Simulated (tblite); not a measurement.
Species: C6H7NO (charge +1 and doublet state).
Bonds: C1–C2, C2–O3 (double), C2–C4, C4–C5 (double), C5–N6, N6–C7, C7–C8, C4–C8. Hydrogens: H9, H10, H11 on C1; H12 on C5; H13 on N6; H14 on C7; H15 on C8.

Computed geometry: GFN2-xTB, gas phase. This method treats the open shell by occupation alone, without spin polarisation.

Entries marked ? are missing. Bonds in one row agree within 0.01 Å.

```
           coordinate    value
                C1–C2  1.508 Å
                C2=O3        ?
                C2–C4  1.472 Å
                C4=C5  1.413 Å
                C5–N6  1.339 Å
                N6–C7        ?
                C7–C8        ?
                C4–C8  1.400 Å
C1–H9, C1–H10, C1–H11  1.088 Å
               C5–H12  1.075 Å
               N6–H13  1.013 Å
               C7–H14  1.074 Å
               C8–H15  1.072 Å
             C1–C2–O3   123.1°
             C1–C2–C4   115.2°
             O3–C2–C4   121.7°
             C2–C4–C5        ?
             C2–C4–C8        ?
             C5–C4–C8   107.0°
             C4–C5–N6   107.9°
             C5–N6–C7   109.9°
             N6–C7–C8        ?
             C4–C8–C7   106.4°
```

Task: Fill in the missing values.

Result: 
- C2=O3 = 1.198 Å, drawn double in a drawing that doesn't fit all lengths (ends: carbon bonded to 2 C and O; oxygen bonded to C); 0.19 Å below the sum of covalent radii, 1.39 Å.
- N6–C7 = 1.355 Å, drawn single in a drawing that doesn't fit all lengths (ends: nitrogen bonded to 2 C and H; carbon bonded to C, N and H); 0.08 Å below the sum of covalent radii, 1.44 Å.
- C7–C8 = 1.394 Å, drawn single in a drawing that doesn't fit all lengths (ends: carbon bonded to C, N and H; carbon bonded to 2 C and H); 0.07 Å below the sum of covalent radii, 1.46 Å.
- C2–C4–C5 = 123.0°, at the carbon bonded to 3 C; the outer atoms are 2.535 Å apart.
- C2–C4–C8 = 130.0°, at the carbon bonded to 3 C; the outer atoms are 2.603 Å apart.
- N6–C7–C8 = 108.7°, at the carbon bonded to C, N and H, inside a 5-membered ring; the outer atoms are 2.234 Å apart.

Radii are Cordero's, carbon taken as 0.76, 0.73 or 0.69 Å for four, three, and two or fewer neighbours.

Its GFN2-xTB frequencies are all real (lowest 60 cm⁻¹). Torsions: C1–C2–C4–C5 180°. 3 starts were optimised and ended at 0.00, 0.01 and 1.05 kcal/mol (GFN2-xTB); the lowest of these is shown.

One conformer stands for the species.

Wall times with 15 atoms in the input: GFN2-xTB geometry optimisation, 0.32 s; GFN2-xTB harmonic vibrations run, 0.73 s. They ran on one thread of Arm Neoverse N1. This isn't a like-for-like benchmark. The hosts were shared with other jobs.
